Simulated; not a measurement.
Values are calculated unless marked as measured or tabulated.
Task: Mean orbital radii <r> (bohr) of the berkelium ion Bk2+, [Rn] 5f9, of relativity; Dirac values are averaged over j with weights 2j + 1. Spin-unpolarised spherical Kohn-Sham, LDA (Slater exchange, Perdew-Wang correlation), point nucleus unless stated (finite: rms radius 5.8153 fm), a radial shooting solver on a logarithmic mesh with Libxc functionals. A level marked "c x" has the speed of light scaled by that factor and shares open shells by 2j + 1; other Dirac levels either fill j = l - 1/2 first or share by 2j + 1.

shell       non-rel.
4s            0.3415
4p            0.3399
4d            0.3339
4f            0.3167
5s            0.6941
5p            0.7203
5d            0.7914
6s             1.579
6p             1.781
5f             1.117
6d (empty)     2.585
7s (empty)     3.803

Give the values at the level "Dirac, 2j+1 shares, finite nucleus".

Result: 
shell       Dirac, 2j+1 shares, finite nucleus  change of magnitude (%)
4s                                      0.2939                   -13.94
4p                                      0.3164                    -6.91
4d                                      0.3302                    -1.13
4f                                      0.3221                    +1.69
5s                                      0.6017                   -13.31
5p                                      0.6753                    -6.25
5d                                      0.7911                    -0.04
6s                                       1.332                   -15.63
6p                                       1.662                    -6.71
5f                                       1.231                   +10.20
6d (empty)                               2.675                    +3.50
7s (empty)                               3.303                   -13.15

Of two timed runs behind this, the shorter needed 0.21 s of wall time and the longer 0.28 s, on one thread (processor not recorded).
